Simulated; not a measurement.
A set of 12 reactions (ligand exchange), with CCSD(T)/CBS values in kJ/mol:

```
                                                                          reaction      ΔE
                                     `[Cl][Zn][Br]` + CH₃SH → `C[S][Zn][Cl]` + HBr    63.7
                               `C[B]([GaH2])[TeH]` + NH₃ → `CB(N)[TeH]` + `[GaH3]`  -111.7
         `[CH3][Al]([GaH2])[Br]` + `NB1CS1` → `[GaH2][NH]B1CS1` + `[CH3][AlH][Br]`   -31.3
                   `C[CH2][In]([SH])[N](C)C` + H–F → `C[CH2][In]([F])[SH]` + `CNC`   -55.3
                                 `CO[SiH2]C[SiH3]` + HI → `[SiH3]C[SiH2]I` + CH₃OH     0.9
                 `O[SiH2][SiH2][SiH2]F` + `C#CO` → `C#CO[SiH2]F` + `O[SiH2][SiH3]`  -105.5
                               `NC[SiH2][GeH3]` + `BO` → `BO[SiH2][GeH3]` + CH₃NH₂   -89.3
  `B[CH]([SiH3])[GeH3]` + `[SiH3]N[SiH3]` → `[SiH3][N]([SiH3])[GeH3]` + `BC[SiH3]`    -9.0
`C[O][GeH]([CH3])[SiH3]` + `BN[SiH2]Cl` → `BN([SiH3])[SiH2]Cl` + `C[O][GeH2][CH3]`   -28.2
            `[CH3][Mo](=[NH])(=[NH])[F]` + HCl → `[NH]=[Mo](=[NH])([F])[Cl]` + CH₄  -136.3
                      `[OH][SbH][SiH3]` + `[SiH3]S` → `[SiH3][S][SbH][SiH3]` + H₂O   -70.5
                                               `C=NB(N)O` + NH₃ → `NB(N)O` + `C=N`   -27.4
```

Gas-phase electronic energies from the program, PBE0-D4/def2-TZVP geometries. CCSD(T)/CBS adds triple-zeta CCSD(T) − MP2 to the extrapolated MP2 energy (def2 sets, frozen cores). This one scheme is used for every species. DFT in def2-TZVPP. B3LYP here is the variant with VWN-RPA as its local correlation; programs differ in this. Elements past krypton have def2 core potentials. For Br, Ga, Ge, I, In, Mo, Sb, Te outer-core shells are correlated without core-valence functions, which leaves a few kJ/mol of doubt a bond. Scalar relativity is left out up to krypton. Each species was taken in one conformer, which may not be the lowest.

Task: Give the mean, mean absolute and largest difference (level minus CCSD(T)/CBS, kJ/mol) for: PBE-D4, r2SCAN-D4, PBE0-D4, B3LYP-D4, ωB97M-V, B2PLYP, PBE, r2SCAN, MP2/def2-TZVPP, SCS-MP2/def2-TZVPP, CCSD(T)/def2-TZVPP, HF/def2-QZVPP, MP2/CBS(def2), CCSD/CBS(def2). (Estimate.)

Result: The calculation gave: 
| level | mean | mean absolute | largest |
| --- | --- | --- | --- |
| PBE-D4 | 4.5 | 10.5 | 25.3 |
| r2SCAN-D4 | -0.8 | 6.8 | -19.0 |
| PBE0-D4 | 2.4 | 7.5 | 18.8 |
| B3LYP-D4 | -1.1 | 6.6 | -16.1 |
| ωB97M-V | -1.4 | 4.7 | -17.6 |
| B2PLYP | -2.8 | 7.0 | -18.9 |
| PBE | 4.3 | 11.8 | -23.0 |
| r2SCAN | -1.1 | 7.1 | -22.6 |
| MP2/def2-TZVPP | -4.0 | 6.1 | -15.1 |
| SCS-MP2/def2-TZVPP | -4.5 | 6.8 | -12.1 |
| CCSD(T)/def2-TZVPP | 0.5 | 2.9 | 9.0 |
| HF/def2-QZVPP | -9.0 | 18.6 | -42.9 |
| MP2/CBS(def2) | -4.5 | 6.2 | -18.0 |
| CCSD/CBS(def2) | -0.5 | 2.6 | -5.7 |

The largest T1 diagnostic in the set is 0.022, for `[CH3][Mo](=[NH])(=[NH])[F]` (customary mark 0.02).

CCSD(T)/CBS is a level of theory with its own doubt, and the functionals carry their triple-zeta basis error, so these figures describe this set and don't rank the functionals.

Wall times of runs on species here (2 to 19 atoms): PBE-D4/def2-TZVPP single point (47 runs), 0.2 to 20 s each on 2 to 4 threads, plus one NVIDIA H100 GPU for 2 of the runs; B3LYP-D4/def2-TZVPP single point (47 runs), 0.25 to 23 s each on 2 to 4 threads, plus one NVIDIA H100 GPU for 2 of the runs; B97M-V/def2-TZVPP single point (40 runs), 0.45 to 29 s each on 2 to 4 threads, plus one NVIDIA H100 GPU for one of the runs; CCSD(T)/def2-QZVPP single point (15 runs), 0.75 to 87 s each on 2 to 4 threads, plus one NVIDIA H100 GPU for 2 of the runs; MP2/def2-QZVPP single point (30 runs), 3.8 to 58 s each on 2 to 4 threads, plus one NVIDIA H100 GPU for 5 of the runs; PBE0-D4/def2-TZVP vibrational analysis (39 runs), 0.8 s to 6.2 min each on 2 to 4 threads, plus one NVIDIA H100 GPU for 3 of the runs. They ran on various AMD EPYC, Arm Neoverse and Intel Xeon processors (where recorded). Some hosts and some GPUs were shared with other jobs. The program was a development build.
